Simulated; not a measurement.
A set of 12 reactions (redistribution), with CCSD(T)/CBS values in kJ/mol:

```json
{"reaction": "`O=C=[N][InH2]` + `N=[C](N)[AlH][F]` → `N=[C](N)[InH2]` + `O=C=[N][AlH][F]`", "ΔE": "-50.3"}
{"reaction": "`OC([SiH3])[TeH]` + `NC(F)[SiH2]Cl` → `NC([SiH3])[SiH2]Cl` + `OC(F)[TeH]`", "ΔE": "-6.1"}
{"reaction": "`C[CH2][InH][F]` + `Cl[SiH]1[CH2][AlH]1` → `C[CH2][InH2]` + `[F][Al]1[CH2][SiH]1Cl`", "ΔE": "-89.5"}
{"reaction": "`C=N[SiH](C)[SiH3]` + `B[CH2][GeH2][NH2]` → `B[SiH](C)N=C` + `[NH2][GeH2][CH2][SiH3]`", "ΔE": "40.6"}
{"reaction": "`[OH][In]([OH])[Cl]` + `F[CH2][AlH][O][SiH3]` → `[OH][In]([Cl])[O][SiH3]` + `[OH][AlH][CH2]F`", "ΔE": "6.7"}
{"reaction": "`NBO[SiH2]Cl` + `C#[C][GeH2][Cl]` → `C#CBN` + `Cl[SiH2][O][GeH2][Cl]`", "ΔE": "32.9"}
{"reaction": "`C[BH][GeH2][F]` + `[OH][GaH2]` → `CBO` + `[F][GeH2][GaH2]`", "ΔE": "-112.0"}
{"reaction": "`[SiH3]B[SiH2]Cl` + `[SiH3][SiH2]I` → `Cl[SiH2]I` + `[SiH3]B[SiH2][SiH3]`", "ΔE": "-5.6"}
{"reaction": "`CO[SiH](F)[SiH3]` + `O[SiH2][SiH2]S` → `CO[SiH]([SiH3])S` + `O[SiH2][SiH2]F`", "ΔE": "15.1"}
{"reaction": "`C=N[SiH](C)[SiH3]` + `CB(Cl)Cl` → `C=N[SiH]([SiH3])Cl` + `CB(C)Cl`", "ΔE": "-32.8"}
{"reaction": "`CCO[SiH2]OC` + `B[SiH2]C` → `CCO[SiH2]C` + `B[SiH2]OC`", "ΔE": "19.9"}
{"reaction": "`C[O][Ga]([OH])[SH]` + `C[O][W](=[O])([OH])([Cl])[Cl]` → `C[O][Ga]([SH])[O]C` + `[O]=[W]([OH])([OH])([Cl])[Cl]`", "ΔE": "28.0"}
```

Isolated molecules relaxed with PBE0-D4/def2-TZVP; ΔE leaves out vibrations. CCSD(T)/CBS adds triple-zeta CCSD(T) − MP2 to the extrapolated MP2 energy (def2 sets, frozen cores). This one scheme is used for every species. Functionals use def2-TZVPP. Elements past krypton have def2 core potentials. For Ga, Ge, I, In, Te, W outer-core shells are correlated without core-valence functions, which leaves a few kJ/mol of doubt a bond. Scalar relativity is left out up to krypton. Each species was taken in one conformer, which may not be the lowest.

(1) Give the mean, mean absolute and largest difference (level minus CCSD(T)/CBS, kJ/mol) for: PBE-D4, PBE0-D4, ωB97M-V, B2PLYP, r2SCAN, MP2/def2-TZVPP, CCSD/def2-TZVPP, CCSD(T)/def2-TZVPP, HF/def2-QZVPP, MP2/def2-QZVPP, SCS-MP2/def2-QZVPP, HF/CBS(def2), MP2/CBS(def2), CCSD/CBS(def2). (Best estimate.)

The largest T1 diagnostic in the set is 0.021, for `C[O][W](=[O])([OH])([Cl])[Cl]` (customary mark 0.02).

CCSD(T)/CBS is a level of theory with its own doubt, and the functionals carry their triple-zeta basis error, so these figures describe this set and don't rank the functionals.

Results:

(1) The calculation gave: 
```tsv
level	mean	mean absolute	largest
PBE-D4	0.4	4.9	13.8
PBE0-D4	-0.8	3.6	-10.1
ωB97M-V	-1.7	2.5	-9.0
B2PLYP	-0.5	1.8	-5.3
r2SCAN	-0.5	3.4	8.6
MP2/def2-TZVPP	-0.5	3.1	-10.7
CCSD/def2-TZVPP	-1.1	2.9	-10.0
CCSD(T)/def2-TZVPP	-0.6	2.3	-9.2
HF/def2-QZVPP	-2.4	6.2	14.0
MP2/def2-QZVPP	-0.2	1.8	-5.1
SCS-MP2/def2-QZVPP	-0.1	1.6	-4.0
HF/CBS(def2)	-2.4	6.2	-14.0
MP2/CBS(def2)	0.1	1.3	4.4
CCSD/CBS(def2)	-0.5	1.4	-3.0
```

Wall times of runs on species here (5 to 16 atoms): PBE-D4/def2-TZVPP single point (47 runs), 0.7 to 14 s each on 2 to 4 threads, plus one NVIDIA H100 GPU for 4 of the runs; B97M-V/def2-TZVPP single point (29 runs), 1.7 to 26 s each on 2 to 4 threads, plus one NVIDIA H100 GPU for 2 of the runs; wB97M-V/def2-TZVPP single point (47 runs), 2.7 to 39 s each on 2 to 4 threads, plus one NVIDIA H100 GPU for 4 of the runs; MP2/def2-QZVPP single point (42 runs), 3.6 to 96 s each on 2 to 4 threads, plus one NVIDIA H100 GPU for 6 of the runs; PBE0-D4/def2-TZVP relaxation (47 runs), 9 s to 4.1 min each on 2 to 4 threads, plus one NVIDIA H100 GPU for 6 of the runs; PBE0-D4/def2-TZVP vibrational analysis (28 runs), 22 s to 10 min each on 2 to 4 threads, plus one NVIDIA H100 GPU for one of the runs. They ran on various AMD EPYC, Arm Neoverse and Intel Xeon processors (where recorded). Some hosts and some GPUs were shared with other jobs. The program was a development build.
